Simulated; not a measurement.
## Molecular dynamics of C₃H₁₃AlSi

Input file:

```yaml
crystal:
  periodic: [false, false, false]
  atoms:
    - { symbol: Al, position_ang: [0.145263, 0.011511, -0.114355] }
    - { symbol: H, position_ang: [-0.109656, -0.313322, 1.572859] }
    - { symbol: C, position_ang: [2.030469, -0.2775, -0.515474] }
    - { symbol: H, position_ang: [2.250405, -1.349153, -0.673156] }
    - { symbol: H, position_ang: [2.340557, 0.265341, -1.42653] }
    - { symbol: H, position_ang: [2.664991, 0.075043, 0.317969] }
    - { symbol: C, position_ang: [-1.557137, -0.228941, -1.057693] }
    - { symbol: H, position_ang: [-1.678815, -1.3034, -1.302467] }
    - { symbol: H, position_ang: [-2.373009, 0.005956, -0.344692] }
    - { symbol: C, position_ang: [-1.683829, 0.617888, -2.317227] }
    - { symbol: H, position_ang: [-2.6516, 0.46074, -2.833237] }
    - { symbol: H, position_ang: [-1.606475, 1.700199, -2.096242] }
    - { symbol: H, position_ang: [-0.889318, 0.388696, -3.053627] }
    - { symbol: Si, position_ang: [-0.033758, 2.510384, 0.57166] }
    - { symbol: H, position_ang: [1.032072, 3.16517, 1.406572] }
    - { symbol: H, position_ang: [0.143073, 3.025191, -0.838562] }
    - { symbol: H, position_ang: [-1.37157, 3.014499, 1.040782] }
    - { symbol: H, position_ang: [-0.083563, 0.801897, 1.394822] }
basis:
  gaussian: { orbitals: "6-31G*" }
hamiltonian:
  xc: lda
md:
  timestep: 0.5
  n_steps: 200
  ensemble: nve
  temperature: 300.0
  initial_velocities: maxwell_boltzmann
  seed: 8245
```

Run as:

```bash
$ dft run input.yaml --threads 2 --pin off --max-ram 3072MiB --backend cpu --events-out ev --progress --plain --runs-dir out
```

It starts at the highest image of a converged band. Of that band: A structure lower than the last end lies on the path between it and the top, so the climb from that side starts below the end, which may itself be a saddle point or a shallow side well. A vibrational analysis at the climbing image gives one clearly imaginary mode, 862i cm⁻¹: a first-order saddle point.

Output, in part (one step line in 3, the closing report, with atoms numbered from 0):

```
md step     0: t =     0.00 fs  T =   300.0 K  F+E_penalty+E_count = -17701.90940008 eV  E_kin = 0.620448 eV  conserved = -17701.28895208 eV  (29 SCF iters)
md step     3: t =     1.50 fs  T =   262.6 K  F+E_penalty+E_count = -17701.83102347 eV  E_kin = 0.543112 eV  conserved = -17701.28791143 eV  (29 SCF iters)
md step     6: t =     3.00 fs  T =   206.2 K  F+E_penalty+E_count = -17701.71335978 eV  E_kin = 0.426386 eV  conserved = -17701.28697364 eV  (30 SCF iters)
md step     9: t =     4.50 fs  T =   185.8 K  F+E_penalty+E_count = -17701.67194292 eV  E_kin = 0.384289 eV  conserved = -17701.28765360 eV  (29 SCF iters)
md step    12: t =     6.00 fs  T =   167.3 K  F+E_penalty+E_count = -17701.63408931 eV  E_kin = 0.345977 eV  conserved = -17701.28811231 eV  (29 SCF iters)
md step    15: t =     7.50 fs  T =   127.2 K  F+E_penalty+E_count = -17701.55034039 eV  E_kin = 0.263162 eV  conserved = -17701.28717860 eV  (30 SCF iters)
md step    18: t =     9.00 fs  T =   116.3 K  F+E_penalty+E_count = -17701.52751529 eV  E_kin = 0.240551 eV  conserved = -17701.28696450 eV  (30 SCF iters)
md step    21: t =    10.50 fs  T =   144.5 K  F+E_penalty+E_count = -17701.58692925 eV  E_kin = 0.298860 eV  conserved = -17701.28806936 eV  (30 SCF iters)
md step    24: t =    12.00 fs  T =   154.5 K  F+E_penalty+E_count = -17701.60741599 eV  E_kin = 0.319602 eV  conserved = -17701.28781400 eV  (29 SCF iters)
md step    27: t =    13.50 fs  T =   157.6 K  F+E_penalty+E_count = -17701.61287913 eV  E_kin = 0.325866 eV  conserved = -17701.28701341 eV  (29 SCF iters)
md step    30: t =    15.00 fs  T =   195.7 K  F+E_penalty+E_count = -17701.69241573 eV  E_kin = 0.404784 eV  conserved = -17701.28763136 eV  (30 SCF iters)
md step    33: t =    16.50 fs  T =   236.1 K  F+E_penalty+E_count = -17701.77668963 eV  E_kin = 0.488253 eV  conserved = -17701.28843620 eV  (29 SCF iters)
md step    36: t =    18.00 fs  T =   235.5 K  F+E_penalty+E_count = -17701.77484158 eV  E_kin = 0.486956 eV  conserved = -17701.28788540 eV  (29 SCF iters)
md step    39: t =    19.50 fs  T =   229.3 K  F+E_penalty+E_count = -17701.76141346 eV  E_kin = 0.474288 eV  conserved = -17701.28712555 eV  (29 SCF iters)
md step    42: t =    21.00 fs  T =   261.9 K  F+E_penalty+E_count = -17701.82954270 eV  E_kin = 0.541694 eV  conserved = -17701.28784841 eV  (29 SCF iters)
md step    45: t =    22.50 fs  T =   298.8 K  F+E_penalty+E_count = -17701.90605288 eV  E_kin = 0.617872 eV  conserved = -17701.28818055 eV  (29 SCF iters)
md step    48: t =    24.00 fs  T =   317.8 K  F+E_penalty+E_count = -17701.94504256 eV  E_kin = 0.657311 eV  conserved = -17701.28773165 eV  (31 SCF iters)
md step    51: t =    25.50 fs  T =   339.5 K  F+E_penalty+E_count = -17701.98994700 eV  E_kin = 0.702061 eV  conserved = -17701.28788564 eV  (29 SCF iters)
md step    54: t =    27.00 fs  T =   353.1 K  F+E_penalty+E_count = -17702.01875738 eV  E_kin = 0.730338 eV  conserved = -17701.28841953 eV  (29 SCF iters)
md step    57: t =    28.50 fs  T =   327.7 K  F+E_penalty+E_count = -17701.96581864 eV  E_kin = 0.677684 eV  conserved = -17701.28813453 eV  (29 SCF iters)
md step    60: t =    30.00 fs  T =   282.6 K  F+E_penalty+E_count = -17701.87162144 eV  E_kin = 0.584534 eV  conserved = -17701.28708700 eV  (30 SCF iters)
md step    63: t =    31.50 fs  T =   276.5 K  F+E_penalty+E_count = -17701.85914359 eV  E_kin = 0.571868 eV  conserved = -17701.28727599 eV  (29 SCF iters)
md step    66: t =    33.00 fs  T =   300.9 K  F+E_penalty+E_count = -17701.91028275 eV  E_kin = 0.622249 eV  conserved = -17701.28803379 eV  (29 SCF iters)
md step    69: t =    34.50 fs  T =   315.2 K  F+E_penalty+E_count = -17701.93963324 eV  E_kin = 0.651955 eV  conserved = -17701.28767847 eV  (29 SCF iters)
md step    72: t =    36.00 fs  T =   333.0 K  F+E_penalty+E_count = -17701.97647102 eV  E_kin = 0.688664 eV  conserved = -17701.28780742 eV  (29 SCF iters)
md step    75: t =    37.50 fs  T =   347.2 K  F+E_penalty+E_count = -17702.00661541 eV  E_kin = 0.718057 eV  conserved = -17701.28855806 eV  (29 SCF iters)
md step    78: t =    39.00 fs  T =   324.0 K  F+E_penalty+E_count = -17701.95808908 eV  E_kin = 0.670140 eV  conserved = -17701.28794866 eV  (29 SCF iters)
md step    81: t =    40.50 fs  T =   301.5 K  F+E_penalty+E_count = -17701.91044744 eV  E_kin = 0.623539 eV  conserved = -17701.28690827 eV  (30 SCF iters)
md step    84: t =    42.00 fs  T =   337.8 K  F+E_penalty+E_count = -17701.98628223 eV  E_kin = 0.698709 eV  conserved = -17701.28757331 eV  (31 SCF iters)
md step    87: t =    43.50 fs  T =   393.1 K  F+E_penalty+E_count = -17702.10186011 eV  E_kin = 0.813013 eV  conserved = -17701.28884721 eV  (29 SCF iters)
md step    90: t =    45.00 fs  T =   391.0 K  F+E_penalty+E_count = -17702.09710018 eV  E_kin = 0.808646 eV  conserved = -17701.28845423 eV  (28 SCF iters)
md step    93: t =    46.50 fs  T =   348.3 K  F+E_penalty+E_count = -17702.00775181 eV  E_kin = 0.720391 eV  conserved = -17701.28736095 eV  (30 SCF iters)
md step    96: t =    48.00 fs  T =   328.3 K  F+E_penalty+E_count = -17701.96623276 eV  E_kin = 0.678935 eV  conserved = -17701.28729774 eV  (30 SCF iters)
md step    99: t =    49.50 fs  T =   339.3 K  F+E_penalty+E_count = -17701.98953736 eV  E_kin = 0.701794 eV  conserved = -17701.28774366 eV  (28 SCF iters)
md step   102: t =    51.00 fs  T =   356.4 K  F+E_penalty+E_count = -17702.02491255 eV  E_kin = 0.737099 eV  conserved = -17701.28781372 eV  (29 SCF iters)
md step   105: t =    52.50 fs  T =   372.9 K  F+E_penalty+E_count = -17702.05914780 eV  E_kin = 0.771183 eV  conserved = -17701.28796434 eV  (29 SCF iters)
md step   108: t =    54.00 fs  T =   376.8 K  F+E_penalty+E_count = -17702.06790457 eV  E_kin = 0.779247 eV  conserved = -17701.28865793 eV  (29 SCF iters)
md step   111: t =    55.50 fs  T =   338.8 K  F+E_penalty+E_count = -17701.98866124 eV  E_kin = 0.700706 eV  conserved = -17701.28795539 eV  (28 SCF iters)
md step   114: t =    57.00 fs  T =   302.7 K  F+E_penalty+E_count = -17701.91300405 eV  E_kin = 0.626039 eV  conserved = -17701.28696530 eV  (29 SCF iters)
md step   117: t =    58.50 fs  T =   321.3 K  F+E_penalty+E_count = -17701.95248611 eV  E_kin = 0.664560 eV  conserved = -17701.28792571 eV  (29 SCF iters)
md step   120: t =    60.00 fs  T =   341.9 K  F+E_penalty+E_count = -17701.99587093 eV  E_kin = 0.707069 eV  conserved = -17701.28880159 eV  (29 SCF iters)
md step   123: t =    61.50 fs  T =   308.5 K  F+E_penalty+E_count = -17701.92625328 eV  E_kin = 0.638078 eV  conserved = -17701.28817482 eV  (29 SCF iters)
md step   126: t =    63.00 fs  T =   256.0 K  F+E_penalty+E_count = -17701.81650637 eV  E_kin = 0.529524 eV  conserved = -17701.28698248 eV  (30 SCF iters)
md step   129: t =    64.50 fs  T =   252.9 K  F+E_penalty+E_count = -17701.81011226 eV  E_kin = 0.522945 eV  conserved = -17701.28716744 eV  (29 SCF iters)
md step   132: t =    66.00 fs  T =   292.1 K  F+E_penalty+E_count = -17701.89202111 eV  E_kin = 0.604099 eV  conserved = -17701.28792248 eV  (29 SCF iters)
md step   135: t =    67.50 fs  T =   331.0 K  F+E_penalty+E_count = -17701.97255609 eV  E_kin = 0.684612 eV  conserved = -17701.28794377 eV  (29 SCF iters)
md step   138: t =    69.00 fs  T =   359.9 K  F+E_penalty+E_count = -17702.03263000 eV  E_kin = 0.744240 eV  conserved = -17701.28839034 eV  (29 SCF iters)
md step   141: t =    70.50 fs  T =   355.9 K  F+E_penalty+E_count = -17702.02463657 eV  E_kin = 0.736060 eV  conserved = -17701.28857643 eV  (29 SCF iters)
md step   144: t =    72.00 fs  T =   318.0 K  F+E_penalty+E_count = -17701.94525545 eV  E_kin = 0.657778 eV  conserved = -17701.28747772 eV  (29 SCF iters)
md step   147: t =    73.50 fs  T =   308.7 K  F+E_penalty+E_count = -17701.92574034 eV  E_kin = 0.638520 eV  conserved = -17701.28722075 eV  (30 SCF iters)
md step   150: t =    75.00 fs  T =   341.8 K  F+E_penalty+E_count = -17701.99538312 eV  E_kin = 0.706958 eV  conserved = -17701.28842489 eV  (29 SCF iters)
md step   153: t =    76.50 fs  T =   345.9 K  F+E_penalty+E_count = -17702.00426440 eV  E_kin = 0.715325 eV  conserved = -17701.28893931 eV  (28 SCF iters)
md step   156: t =    78.00 fs  T =   289.0 K  F+E_penalty+E_count = -17701.88541940 eV  E_kin = 0.597713 eV  conserved = -17701.28770669 eV  (28 SCF iters)
md step   159: t =    79.50 fs  T =   239.0 K  F+E_penalty+E_count = -17701.78108600 eV  E_kin = 0.494195 eV  conserved = -17701.28689054 eV  (30 SCF iters)
md step   162: t =    81.00 fs  T =   245.4 K  F+E_penalty+E_count = -17701.79498885 eV  E_kin = 0.507511 eV  conserved = -17701.28747832 eV  (29 SCF iters)
md step   165: t =    82.50 fs  T =   276.2 K  F+E_penalty+E_count = -17701.85938599 eV  E_kin = 0.571297 eV  conserved = -17701.28808946 eV  (30 SCF iters)
md step   168: t =    84.00 fs  T =   293.1 K  F+E_penalty+E_count = -17701.89412279 eV  E_kin = 0.606136 eV  conserved = -17701.28798654 eV  (29 SCF iters)
md step   171: t =    85.50 fs  T =   298.5 K  F+E_penalty+E_count = -17701.90538648 eV  E_kin = 0.617384 eV  conserved = -17701.28800245 eV  (29 SCF iters)
md step   174: t =    87.00 fs  T =   294.0 K  F+E_penalty+E_count = -17701.89630768 eV  E_kin = 0.608114 eV  conserved = -17701.28819341 eV  (29 SCF iters)
md step   177: t =    88.50 fs  T =   282.8 K  F+E_penalty+E_count = -17701.87198402 eV  E_kin = 0.584838 eV  conserved = -17701.28714636 eV  (29 SCF iters)
md step   180: t =    90.00 fs  T =   321.6 K  F+E_penalty+E_count = -17701.95241628 eV  E_kin = 0.665180 eV  conserved = -17701.28723618 eV  (29 SCF iters)
md step   183: t =    91.50 fs  T =   402.6 K  F+E_penalty+E_count = -17702.12129663 eV  E_kin = 0.832602 eV  conserved = -17701.28869512 eV  (29 SCF iters)
md step   186: t =    93.00 fs  T =   439.4 K  F+E_penalty+E_count = -17702.19755292 eV  E_kin = 0.908677 eV  conserved = -17701.28887557 eV  (29 SCF iters)
md step   189: t =    94.50 fs  T =   413.0 K  F+E_penalty+E_count = -17702.14196615 eV  E_kin = 0.854151 eV  conserved = -17701.28781466 eV  (29 SCF iters)
md step   192: t =    96.00 fs  T =   385.1 K  F+E_penalty+E_count = -17702.08341195 eV  E_kin = 0.796372 eV  conserved = -17701.28704038 eV  (29 SCF iters)
md step   195: t =    97.50 fs  T =   399.9 K  F+E_penalty+E_count = -17702.11489417 eV  E_kin = 0.827141 eV  conserved = -17701.28775364 eV  (29 SCF iters)
md step   198: t =    99.00 fs  T =   420.1 K  F+E_penalty+E_count = -17702.15711666 eV  E_kin = 0.868849 eV  conserved = -17701.28826759 eV  (28 SCF iters)
md step   200: t =   100.00 fs  T =   419.1 K  F+E_penalty+E_count = -17702.15465132 eV  E_kin = 0.866717 eV  conserved = -17701.28793404 eV  (28 SCF iters)
Total energy: -17702.15469851 eV, -650.5421862189 hartree
Atom 0 at     0.053458    -0.609994    -0.160237 Å, force     1.074416     0.343354     0.210735 eV/Å
Atom 1 at    -0.063060    -1.360206     1.264627 Å, force    -0.306352    -0.106302    -0.043077 eV/Å
Atom 2 at     1.905145     0.081577    -0.455785 Å, force    -0.741500    -0.803099    -1.530925 eV/Å
Atom 3 at     2.588943    -0.535503    -1.088234 Å, force    -0.446837     0.022514    -0.087819 eV/Å
Atom 4 at     1.770252     1.027324    -1.003278 Å, force     0.297855     0.326832     0.015382 eV/Å
Atom 5 at     2.484084     0.207954     0.434104 Å, force     0.318300     0.447451     1.253005 eV/Å
Atom 6 at    -1.570417    -0.351340    -1.216062 Å, force    -0.084532     0.012583     0.764977 eV/Å
Atom 7 at    -1.946591    -1.326441    -1.525820 Å, force    -0.061508    -0.858609     0.152731 eV/Å
Atom 8 at    -2.224794    -0.108951    -0.335707 Å, force    -0.195778     0.198160    -0.435024 eV/Å
Atom 9 at    -1.755270     0.524982    -2.422459 Å, force     0.384055     0.868924     0.021740 eV/Å
Atom 10 at    -2.747941     0.404664    -2.884555 Å, force    -0.254653     0.113433     0.051365 eV/Å
Atom 11 at    -1.595567     1.622264    -2.221056 Å, force    -0.029184    -0.593330    -0.145838 eV/Å
Atom 12 at    -1.035932     0.210901    -3.195864 Å, force     0.148758     0.200484    -0.169545 eV/Å
Atom 13 at     0.137552     2.970256     0.731530 Å, force     0.594694    -0.486162     0.153597 eV/Å
Atom 14 at     1.348828     3.587898     1.442294 Å, force    -0.452102    -0.440836    -0.109872 eV/Å
Atom 15 at     0.423976     3.126612    -0.740382 Å, force    -0.186972    -0.152724     0.105384 eV/Å
Atom 16 at    -1.075587     3.739384     1.116897 Å, force    -0.203904     0.028796     0.026371 eV/Å
Atom 17 at    -0.072354     1.450892     1.105043 Å, force     0.145244     0.878531    -0.233188 eV/Å
Dipole moment:    -0.065681     0.203383    -0.157110 e Å
```

The run went to its last step. The conserved energy stayed within 0.12 meV per atom of its start (net change 0.057 meV per atom), so the integration is sound. A run of 0.1 ps of so small a system gives no equilibrium averages. The orbitals stay closed-shell, which can raise the energy where a bond breaks towards radicals; this wasn't checked here.

Between its relaxed ends the band would form Al1–Si14, H2–H18 and break Al1–H2, Si14–H18. These pairs go: Al1–Si14 2.60 → 3.69 Å, H2–H18 1.13 → 2.82 Å, Al1–H2 1.74 → 1.61 Å, Si14–H18 1.90 → 1.58 Å. In the last frame they stand as before the step (other bonds may differ from the relaxed reactants and products). Also parted: Al1–H18 1.72 → 2.42 Å. It ends as C3H9Al + H4Si. Pairs count as bonded within 1.25 times the sum of covalent radii (0.12 Å more for H–H).

Last frame:

```xyz
18
Properties=species:S:1:pos:R:3
Al 0.053 -0.610 -0.160
H -0.063 -1.360 1.265
C 1.905 0.082 -0.456
H 2.589 -0.535 -1.088
H 1.770 1.027 -1.003
H 2.484 0.208 0.434
C -1.570 -0.351 -1.216
H -1.947 -1.326 -1.526
H -2.225 -0.109 -0.336
C -1.755 0.525 -2.422
H -2.748 0.405 -2.885
H -1.596 1.622 -2.221
H -1.036 0.211 -3.196
Si 0.138 2.970 0.732
H 1.349 3.588 1.442
H 0.424 3.127 -0.740
H -1.076 3.739 1.117
H -0.072 1.451 1.105
```

The run took 13 min on 2 threads of Intel(R) Xeon(R) Processor @ 2.50GHz (Skylake/Cascade Lake) (shared host), peak memory 0.17 GiB.
